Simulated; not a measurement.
The numbers below are computed, except where a source is named.
Task: Valence configurations of the nobelium ion No+ (all share [Rn]). Level of theory: scalar-relativistic Kohn-Sham, LDA (Slater exchange, Perdew-Wang correlation), spin-polarised, spherical densities, point nucleus; open shells are filled with parallel spins first (spin-orbit coupling, left out, can overturn this in heavy ions) (a radial shooting solver on a logarithmic mesh with Libxc functionals). Order these by energy: 5f12 7s1 7p2; 5f13 6d1 7s1; 5f13 7s1 7p1; 5f13.5 7s1 7p0.5; 5f14 6d1; 5f14 7s1; 5f14 7p1; 5f13 7s2; 5f12 6d2 7s1.

Result: From the lowest, in eV above it: 5f14 7s1 0.000; 5f14 6d1 3.903; 5f13.5 7s1 7p0.5 4.472; 5f14 7p1 4.934; 5f13 7s2 5.344; 5f13 6d1 7s1 7.994; 5f13 7s1 7p1 10.427; 5f12 6d2 7s1 18.992; 5f12 7s1 7p2 27.108. NIST lists [Rn] 5f14 7s1 as the ground configuration; this level of theory agrees among the configurations tried. The energies are those of spherical high-spin densities, not of single terms.

Time and hardware: 9 timed runs behind this needed 0.41 to 0.44 s of wall time each (median 0.43 s), on one thread (processor not recorded).
